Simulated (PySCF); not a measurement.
# A survey of ²⁹Si NMR shifts

PySCF 2.14 calculation with σ from GIAO-PBE0/pcSseg-1 and coordinates at the GFN2-xTB level; non-relativistic Hamiltonian, one conformer, fast rotation and ring inversion assumed for equivalent nuclei, no solvent model.

Shieldings were converted by a linear fit to measured shifts: ²⁹Si (scatter 8.9 ppm rms, 25.8 ppm with the 6 outliers that the fit left out vs TMS, solution or neat liquid). A few per cent of atoms miss by over 2 rms, more outside the fitted compound classes.

Give the ²⁹Si shifts of `CN[Si@@H]1CC[Si@@H](OC)N1`, `C[C@@H]1CN[Si@@](O)(C[SiH3])N1`, `C[SiH2]/C=C(\C#N)O[SiH3]`, `C=C(F)C[SiH2][SiH2][SiH2]Cl`, `C=C(F)C[Si@](C)([SiH3])CF`, `P[SiH2]/N=C/C1CC1`, `C#CC(F)(F)[SiH2][SiH2]N`, `O=CC#CCN([SiH3])[SiH3]`, `C=CC/C=N/[SiH2]P`.

## Answers


| compound | environment | δ (ppm) |
| --- | --- | --- |
| [CH3:1][NH:2][Si@@H:3]1[CH2:4][CH2:5][Si@@H:6]([O:7][CH3:8])[NH:9]1 | Si6: silicon bonded to C, N, O, H, in a 5-membered ring | -15.3 |
| [CH3:1][NH:2][Si@@H:3]1[CH2:4][CH2:5][Si@@H:6]([O:7][CH3:8])[NH:9]1 | Si3: silicon bonded to C, 2 N, H, in a 5-membered ring | -15.4 |
| [CH3:1][C@@H:2]1[CH2:3][NH:4][Si@@:5]([OH:6])([CH2:7][SiH3:8])[NH:9]1 | Si5: silicon bonded to C, 2 N, O, in a 5-membered ring | -20.1 |
| [CH3:1][C@@H:2]1[CH2:3][NH:4][Si@@:5]([OH:6])([CH2:7][SiH3:8])[NH:9]1 | Si8: silicon bonded to C, 3 H | -69.0 |
| [CH3:1][SiH2:2]/[CH:3]=[C:4](\[C:5]#[N:6])[O:7][SiH3:8] | Si8: silicon bonded to O, 3 H | -37.1 |
| [CH3:1][SiH2:2]/[CH:3]=[C:4](\[C:5]#[N:6])[O:7][SiH3:8] | Si2: silicon bonded to 2 C, 2 H | -51.0 |
| [CH2:1]=[C:2]([F:3])[CH2:4][SiH2:5][SiH2:6][SiH2:7][Cl:8] | Si7: silicon bonded to Cl, Si, 2 H | -33.5 |
| [CH2:1]=[C:2]([F:3])[CH2:4][SiH2:5][SiH2:6][SiH2:7][Cl:8] | Si5: silicon bonded to C, Si, 2 H | -63.4 |
| [CH2:1]=[C:2]([F:3])[CH2:4][SiH2:5][SiH2:6][SiH2:7][Cl:8] | Si6: silicon bonded to 2 Si, 2 H | -104.1 |
| [CH2:1]=[C:2]([F:3])[CH2:4][Si@:5]([CH3:6])([SiH3:7])[CH2:8][F:9] | Si5: silicon bonded to 3 C, Si | -17.3 |
| [CH2:1]=[C:2]([F:3])[CH2:4][Si@:5]([CH3:6])([SiH3:7])[CH2:8][F:9] | Si7: silicon bonded to Si, 3 H | -106.3 |
| P[SiH2]/N=C/C1CC1 | silicon bonded to N, P, 2 H | -41.6 |
| [CH:1]#[C:2][C:3]([F:4])([F:5])[SiH2:6][SiH2:7][NH2:8] | Si7: silicon bonded to N, Si, 2 H | -49.4 |
| [CH:1]#[C:2][C:3]([F:4])([F:5])[SiH2:6][SiH2:7][NH2:8] | Si6: silicon bonded to C, Si, 2 H | -56.0 |
| O=CC#CCN([SiH3])[SiH3] | silicon bonded to N, 3 H (×2) | -42.8 |
| C=CC/C=N/[SiH2]P | silicon bonded to N, P, 2 H | -42.2 |

Timing: 9 timed runs behind this (PBE0/pcSseg-1 NMR shielding; inputs of 15 to 23 atoms) needed 24 s to 2.1 min of wall time each (median 64 s), on one thread of various Arm Neoverse processors. The hosts were shared with other jobs, which can slow a run.
